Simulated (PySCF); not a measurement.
Compound: (H2In-mu-NMe2)2, C4H16In2N2.
Structure used (PBE0-D3(BJ)/def2-SVP), in Å, numbered top down from 1:
```xyz
24
C4H16In2N2 angstrom
In     0.5998    1.5053    0.2395
H     -0.1565    2.3911    1.5170
H      1.8924    1.9447   -0.8210
N      1.0066   -0.5690    1.0014
C      0.7814   -0.7021    2.4352
C      2.3346   -1.0546    0.6487
In    -0.6207   -1.5027   -0.2338
H     -1.9138   -1.9299    0.8311
H      0.1308   -2.4000   -1.5061
N     -1.0200    0.5697   -1.0033
C     -2.3511    1.0565   -0.6616
C     -0.7858    0.6983   -2.4361
H      0.8506   -1.7565    2.7652
H      1.5253   -0.1289    3.0213
H     -0.2171   -0.3312    2.7102
H      2.5148   -0.9526   -0.4317
H      2.4644   -2.1223    0.9111
H      3.1298   -0.4926    1.1755
H     -2.5359    0.9645    0.4189
H     -3.1425    0.4884   -1.1872
H     -2.4805    2.1213   -0.9354
H     -1.5216    0.1178   -3.0252
H     -0.8600    1.7508   -2.7707
H      0.2172    0.3333   -2.7029
```

ESP-fitted charges (e) from the PBE0/pcSseg-1 (def2-TZVP on In) density (PySCF), one withheld:

| atom | bonded to | charge |
| --- | --- | --- |
| In1 | H2 H3 N4 N10 | ? |
| H2 | In1 | -0.2203 |
| H3 | In1 | -0.2195 |
| N4 | In1 C5 C6 In7 | +0.1704 |
| C5 | N4 H13 H14 H15 | -0.3275 |
| C6 | N4 H16 H17 H18 | -0.3509 |
| In7 | N4 H8 H9 N10 | +0.4187 |
| H8 | In7 | -0.2221 |
| H9 | In7 | -0.2223 |
| N10 | In1 In7 C11 C12 | +0.1594 |
| C11 | N10 H19 H20 H21 | -0.3537 |
| C12 | N10 H22 H23 H24 | -0.3437 |
| H13 | C5 | +0.0903 |
| H14 | C5 | +0.0905 |
| H15 | C5 | +0.0794 |
| H16 | C6 | +0.0882 |
| H17 | C6 | +0.0950 |
| H18 | C6 | +0.0947 |
| H19 | C11 | +0.0911 |
| H20 | C11 | +0.0967 |
| H21 | C11 | +0.0976 |
| H22 | C12 | +0.0958 |
| H23 | C12 | +0.0961 |
| H24 | C12 | +0.0851 |

Task: What is the charge on In1?

Result: The charges add up to the total charge, 0. The others sum to -0.4110, which leaves +0.4110 e for In1 (indium bonded to 2 N and 2 H); the computed value is +0.4112, the difference coming from rounding.

Task: Add each hydrogen's charge to the atom that carries it.

Result: In1 -0.0286, C5 -0.0673, C6 -0.0730, In7 -0.0257, C11 -0.0683, C12 -0.0667. Atoms without hydrogen keep their charges.

Task: Across which bond do the charges differ most?

Result: In7–H9: +0.4187 on In7 against -0.2223 on H9, a difference of 0.6410 e (In7–H8 within 0.003 e of it). The lower charge is on the more electronegative element of the two (Pauling values: H 2.20, In 1.78).

Task: Take the bonds between elements whose Pauling electronegativities differ by more than 0.25. In how many does the more electronegative atom carry the lower charge?

Result: In 20 of 24; it doesn't in N4–C5, N4–C6, N10–C11 and N10–C12.

Task: How much positive and how much negative charge does this set hold in all?

Result: +2.2602 e on 16 atoms and -2.2600 e on 8.

The ESP scheme fits charges at the nuclei, held to the total charge, to the electrostatic potential on points at 1.4 to 2.0 times the van der Waals radii. The structure is a single PBE0-D3(BJ)/def2-SVP conformer in the gas phase; no vibrational or solvent corrections. Atoms past krypton carry effective core potentials; spin–orbit coupling is left out.

Cost: the PBE0/pcSseg-1 In:def2-TZVP NMR shielding run behind this (24 atoms in its input) took 1.7 min of wall time on one thread of Arm Neoverse V1, with a peak memory of 1.5 GiB. The host was shared with other jobs.
